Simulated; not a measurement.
The numbers below are computed, except where a source is named.
These are the eigenvalues of the occupied orbitals of an atom or ion with whole-number occupations (hartree). Code: a radial shooting solver on a logarithmic mesh with Libxc functionals. Model: Dirac Kohn-Sham, PBEsol, spin-unpolarised, spherical densities, point nucleus.

| orbital | eigenvalue |
|---|---|
| 1s1/2 | -6740.959 |
| 2s1/2 | -1357.515 |
| 2p1/2 | -1313.955 |
| 2p3/2 | -952.7804 |
| 3s1/2 | -361.2936 |
| 3p1/2 | -342.0246 |
| 3p3/2 | -255.0208 |
| 3d3/2 | -227.7797 |
| 3d5/2 | -212.6566 |
| 4s1/2 | -101.8212 |
| 4p1/2 | -92.82313 |
| 4p3/2 | -68.22290 |
| 4d3/2 | -55.05933 |
| 4d5/2 | -51.03378 |
| 4f5/2 | -33.73112 |
| 4f7/2 | -32.55618 |
| 5s1/2 | -25.70893 |
| 5p1/2 | -21.81176 |
| 5p3/2 | -14.87310 |
| 5d3/2 | -9.43722 |
| 5d5/2 | -8.45137 |
| 6s1/2 | -4.34633 |
| 6p1/2 | -3.01071 |
| 5f5/2 | -2.11562 |
| 5f7/2 | -1.91890 |
| 6p3/2 | -1.65963 |
| 7s1/2 | -0.29990 |
| 6d3/2 | -0.26522 |
| 6d5/2 | -0.17702 |

Which element is it, and in what charge state? The configuration may be excited. Open shells, if any, fill j = l - 1/2 first.

Answer. Z = 110, darmstadtium, charge 0: Ds in [Rn] 5f14 6d9 7s1. The list shows which subshells hold electrons but not how many an open one holds; the 1s level, -6741 hartree, gives Z - s = 116.1 by -(Z - s)^2/2, which with screening and relativity narrows Z to a few neighbours, and the depths of the outer levels then fix element, charge and occupations together.

Timing: the calculation behind this needed 0.23 s on one thread (processor not recorded).
